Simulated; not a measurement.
Values are calculated unless marked as measured or tabulated.
The hafnium ion Hf+, 71 electrons, occupied as [Xe] 4f14 6s2 7s1 (not the ground configuration). Code: a radial shooting solver on a logarithmic mesh with Libxc functionals. Model: Dirac Kohn-Sham, exchange-only LDA, spin-unpolarised, spherical densities, finite nucleus; Fermi nuclear charge, rms radius 5.347 fm.

Normalised radial functions P(r) = r R(r) (large component), r in bohr:

r	5p1/2	4f7/2	6p1/2
0.001131	0.0060	0.0000	0.0020
0.001571	0.0087	0.0000	0.0029
0.00218	0.0127	0.0000	0.0043
0.003027	0.0190	0.0000	0.0064
0.004202	0.0287	0.0000	0.0097
0.005833	0.0437	0.0000	0.0148
0.008097	0.0666	0.0000	0.0226
0.01124	0.0999	0.0001	0.0339
0.0156	0.1449	0.0003	0.0491
0.02166	0.1976	0.0011	0.0670
0.03007	0.2426	0.0034	0.0822
0.04174	0.2461	0.0104	0.0833
0.05748	0.1647	0.0289	0.0556
0.0798	-0.0304	0.0765	-0.0106
0.1108	-0.2700	0.1821	-0.0917
0.1538	-0.3518	0.3812	-0.1186
0.2135	-0.0851	0.6816	-0.0268
0.2963	0.3799	1.0111	0.1303
0.4114	0.5058	1.2122	0.1658
0.5711	-0.0077	1.1665	-0.0200
0.7927	-0.7349	0.9145	-0.2556
1.1	-1.0372	0.5909	-0.2706
1.528	-0.7879	0.3118	0.0122
2.121	-0.3611	0.1294	0.4015
2.92	-0.0990	0.0406	0.6085
4.054	-0.0131	0.0080	0.5128
5.628	-0.0007	0.0008	0.2599
7.813	0.0000	0.0000	0.0739
10.85	0.0000	0.0000	0.0096
15.06	0.0000	0.0000	0.0004
20.9	0.0000	0.0000	0.0000

5p1/2: eigenvalue -55.808 eV, 3 radial nodes at r = 0.0765, 0.227, 0.569 bohr, <r> = 1.25 bohr, 90 % of the charge inside 1.83 bohr. 4f7/2: eigenvalue -30.816 eV, 0 radial nodes, <r> = 0.680 bohr, 90 % of the charge inside 1.15 bohr. 6p1/2 (empty): eigenvalue -9.613 eV, 4 radial nodes at r = 0.0764, 0.226, 0.557, 1.51 bohr, <r> = 3.54 bohr, 90 % of the charge inside 5.17 bohr.

Time and hardware: the calculation behind this took 0.16 s of wall time on one thread (processor not recorded).
